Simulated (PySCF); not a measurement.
A PySCF script (with the pyscf-properties extension) for the NMR shieldings of SMILES C1CC1[O][GeH]1[CH2][SiH2][CH2]1, C₅H₁₂GeOSi, on a GFN2-xTB geometry:

```python
import basis_set_exchange as bse
import numpy as np
from pyscf import gto, dft
from pyscf.prop import nmr

atoms = """
C    -2.507499    0.353522   -0.943343
C    -2.962758   -0.283401    0.339235
C    -1.892370   -0.929003   -0.482713
O    -0.589129   -1.013265   -0.029811
Ge    0.509867    0.302109    0.429578
C     1.444022    1.066369   -1.175867
Si    2.970172   -0.029243   -0.783705
C     2.219628   -0.609190    0.887287
H    -1.898935    1.245294   -0.869938
H    -3.170419    0.335063   -1.795346
H    -2.659381    0.178300    1.267659
H    -3.937929   -0.743778    0.372119
H    -2.147311   -1.835901   -1.024059
H    -0.228904    1.239026    1.415309
H     0.970007    0.862427   -2.132006
H     1.643007    2.132184   -1.124246
H     3.156075   -1.118300   -1.743734
H     4.202488    0.746650   -0.610345
H     2.732338   -0.203745    1.755486
H     2.141883   -1.684438    1.016313
"""
names = dict.fromkeys(["C", "O", "Ge", "Si", "H"], "pcSseg-1")
basis = {el: gto.basis.parse(bse.get_basis(n, elements=[el], fmt="nwchem")) for el, n in names.items()}
mol = gto.M(atom=atoms, basis=basis, charge=0, verbose=0)
mf = dft.RKS(mol, xc="PBE0")
mf.grids.level = 2
mf.grids.alignment = dft.numint.BLKSIZE   # the property module wants whole blocks of grid points
mf.conv_tol = 1e-9
mf.kernel()

calc = nmr.RKS(mf)   # GIAO
C = mf.mo_coeff
Co = C[:, mf.mo_occ > 0]
resp = mf.gen_response(singlet=True, hermi=2)
def vind(x):   # induced exchange potential for any number of trial vectors
    d = np.einsum("pi,xij,qj->xpq", C, 2 * x.reshape(-1, C.shape[1], Co.shape[1]), Co, optimize=True)
    return np.einsum("xpq,pi,qj->xij", resp(d - d.transpose(0, 2, 1)), C, Co, optimize=True).ravel()
mo1, _ = nmr.rhf.solve_mo1(calc, with_cphf=vind)
sigma = calc.kernel(mo1)
for i, s in enumerate(sigma):   # ppm
    w = np.linalg.eigvalsh((s + s.T) / 2)
    print("%2d %-2s iso %8.1f  s11 %8.1f  s22 %8.1f  s33 %8.1f" % (i, mol.atom_pure_symbol(i), w.mean(), *w))
```

Q: What does it print?

A: 
```
 0 C  iso    177.0  s11    143.9  s22    172.1  s33    215.0
 1 C  iso    180.9  s11    154.1  s22    172.7  s33    215.8
 2 C  iso    133.8  s11     85.8  s22    106.5  s33    209.0
 3 O  iso    285.9  s11    238.8  s22    299.3  s33    319.6
 4 Ge iso   1300.4  s11   1189.1  s22   1333.2  s33   1378.9
 5 C  iso    174.0  s11    143.4  s22    176.5  s33    202.1
 6 Si iso    384.5  s11    348.6  s22    380.1  s33    424.7
 7 C  iso    176.1  s11    142.5  s22    183.2  s33    202.4
 8 H  iso     31.4  s11     25.6  s22     30.7  s33     37.9
 9 H  iso     31.2  s11     25.3  s22     26.6  s33     41.7
10 H  iso     31.1  s11     24.8  s22     30.8  s33     37.7
11 H  iso     31.4  s11     25.3  s22     26.7  s33     42.0
12 H  iso     27.8  s11     20.7  s22     26.8  s33     35.9
13 H  iso     25.3  s11     17.9  s22     22.5  s33     35.6
14 H  iso     30.5  s11     25.7  s22     28.8  s33     37.2
15 H  iso     30.7  s11     26.2  s22     28.0  s33     37.8
16 H  iso     26.8  s11     23.8  s22     24.3  s33     32.3
17 H  iso     26.9  s11     23.3  s22     24.5  s33     32.8
18 H  iso     30.5  s11     26.1  s22     27.5  s33     38.1
19 H  iso     30.6  s11     25.7  s22     27.8  s33     38.2
```

These numbers come from an equivalent density-fitted implementation of the same equations, which agrees with the script to about 0.01 ppm for H and up to a few tenths of a ppm for heavy atoms, so last digits may differ.

Relativistic effects, spin–orbit coupling among them, are left out; they matter for Ge and for the light atoms bonded to it.

Size and cost of the density-fitted run: 227 basis functions, 94 s wall time on 1 thread of an Arm Neoverse N1, shared host; peak memory 0.97 GiB.
